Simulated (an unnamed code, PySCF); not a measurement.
Ways to break one bond of [CH3][Ge]([CH3])([F])[F] [difluoro(dimethyl)germane]:

A. [CH3][Ge]([CH3])([F])[F] -> [CH3][Ge]([CH3])[F] + F atom
B. [CH3][Ge]([CH3])([F])[F] -> [CH2][Ge]([CH3])([F])[F] + H atom

Quantity: bond dissociation energy (enthalpy at 298 K, with B3LYP-D3(BJ) rigid-rotor harmonic-oscillator terms), kcal/mol. Each molecule is optimised on its own at B3LYP-D3(BJ)/def2-TZVP (unnamed code), one conformer each, not searched for the lowest. Frequencies are from the unnamed code or PySCF. Correlated levels leave the core frozen unless marked. UHF or UKS for open shells. No spin-orbit coupling. Frozen are the shells of the preceding noble gas and the d and f shells that filled before the atom's block. Non-relativistic. CBS(X,Y): correlation extrapolated as X^-3; Hartree-Fock from the larger set.

|  | r2SCAN-D4/def2-TZVPD (unnamed code + dftd4) | wB97X-V/def2-TZVPD (unnamed code) | CCSD(T)/6-31G* (unnamed code) | CCSD(T)/CBS(cc-pVTZ,cc-pVQZ) (unnamed code) |
|---|---|---|---|---|
| A | 133.2 | 136.3 | 132.9 | 139.9 |
| B | 99.1 | 103.3 | 95.1 | 103.9 |
